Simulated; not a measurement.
Values are calculated unless marked as measured or tabulated.
Species: Cm XLVIII. Configuration: [Kr] 4d10 4f3.

Level of theory: scalar-relativistic Kohn-Sham, Wu-Cohen GGA, spin-unpolarised, spherical densities, finite nucleus; Fermi nuclear charge, rms radius 5.8153 fm (a radial shooting solver on a logarithmic mesh with Libxc functionals).

Energy parts (eV):
total: -809977.50
kinetic: 976400.60
electron-nucleus: -1959144.42
Hartree: 184167.93
exchange-correlation: -11401.61

Orbitals (lengths in bohr, moments of r in powers of bohr; r(90%) holds 90 % of the orbital's charge):
orbital  occ.  eigenvalue (eV)  r(90%)      <r>       <r^4>  <1/r>
1s          2        -130828.8  0.0238  0.01281   1.558e-07  132.6
2s          2        -26599.53  0.0841  0.05371  0.00002086  31.29
2p          6        -22158.67  0.0829  0.05064  0.00001983  25.51
3s          2        -8367.575   0.203   0.1380   0.0007157  11.56
3p          6        -7141.539   0.213   0.1428   0.0008710  9.952
3d         10        -6155.940   0.201   0.1300   0.0006671  9.178
4s          2        -3555.637   0.405   0.2850     0.01172  5.340
4p          6        -3126.285   0.434   0.3031     0.01533  4.724
4d         10        -2739.463   0.445   0.3047     0.01658  4.355
4f          3        -2378.748   0.421   0.2824     0.01292  4.083
5s          0        -1935.316   0.703   0.5063      0.1097  2.927
5p          0        -1752.610   0.750   0.5387      0.1423  2.657

The highest occupied level is 4f at -2378.7 eV. For comparison, the ionisation energy in NIST's Atomic Spectra Database is 2410 eV (theoretical). In exact Kohn-Sham theory the highest level is minus the ionisation energy, but local and semilocal functionals leave it too shallow, through self-interaction and a potential that decays too fast; potentials with the right tail come closer. Summed over all electrons, <r^2> = 2.550 bohr^2, which gives a Langevin (diamagnetic) susceptibility term of -2.02 x 10^-6 cm^3/mol.

Beside tabulated values, note that spin-unpolarised runs miss the spin-polarisation part of the exchange energy of open shells, and scalar-relativistic runs lack spin-orbit coupling.

Run time: the run behind this took 0.15 s of wall time on one thread of Arm Neoverse N1. The host was shared with other jobs, which can slow a run.
